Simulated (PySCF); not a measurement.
C4H10O. Atoms are numbered in the order given.

```xyz
15

C     -0.6784     0.5144     1.2565
C      0.0063    -0.0205     0.0000
C     -0.6784     0.5144    -1.2565
C      1.4850     0.3382     0.0000
O     -0.0350    -1.4390     0.0000
H     -0.6251     1.6124     1.3133
H     -0.2027     0.0930     2.1544
H     -1.7443     0.2316     1.2693
H     -0.2027     0.0930    -2.1544
H     -0.6251     1.6124    -1.3133
H     -1.7443     0.2316    -1.2693
H      1.6292     1.4284     0.0000
H      1.9749    -0.0835     0.8899
H      1.9749    -0.0835    -0.8899
H     -0.9614    -1.7031     0.0000
```

Geometry: PBE0-D3(BJ)/def2-SVP. One conformer was computed; it need not be the lowest.

Level of theory: PySCF with PBE/def2-TZVP.

ESP charges are fitted to the potential on shells at 1.4 to 2.0 van der Waals radii. Atomic charges (e):

```tsv
atom	IAO	ESP fit	meta-Löwdin	Mulliken
C1	-0.44	-0.75	-0.36	-0.35
C2	0.25	0.93	0.26	0.15
C3	-0.44	-0.75	-0.36	-0.35
C4	-0.43	-0.62	-0.35	-0.31
O5	-0.55	-0.68	-0.53	-0.40
H6	0.14	0.18	0.11	0.10
H7	0.15	0.17	0.12	0.12
H8	0.13	0.16	0.10	0.10
H9	0.15	0.17	0.12	0.12
H10	0.14	0.18	0.11	0.10
H11	0.13	0.16	0.10	0.10
H12	0.14	0.14	0.11	0.10
H13	0.15	0.16	0.12	0.11
H14	0.15	0.16	0.12	0.11
H15	0.34	0.38	0.33	0.28
```

Computed Mayer and Wiberg (Löwdin basis) orders of the bonds:
```tsv
bond	Mayer	Wiberg
C1–C2	0.99	1.20
C2–C3	0.99	1.20
C2–C4	0.96	1.19
C2–O5	1.02	1.49
C1–H6	0.96	0.89
C1–H7	0.97	0.89
C1–H8	0.96	0.89
C3–H9	0.97	0.89
C3–H10	0.96	0.89
C3–H11	0.96	0.89
C4–H12	0.96	0.89
C4–H13	0.97	0.89
C4–H14	0.97	0.89
O5–H15	0.90	1.02
```
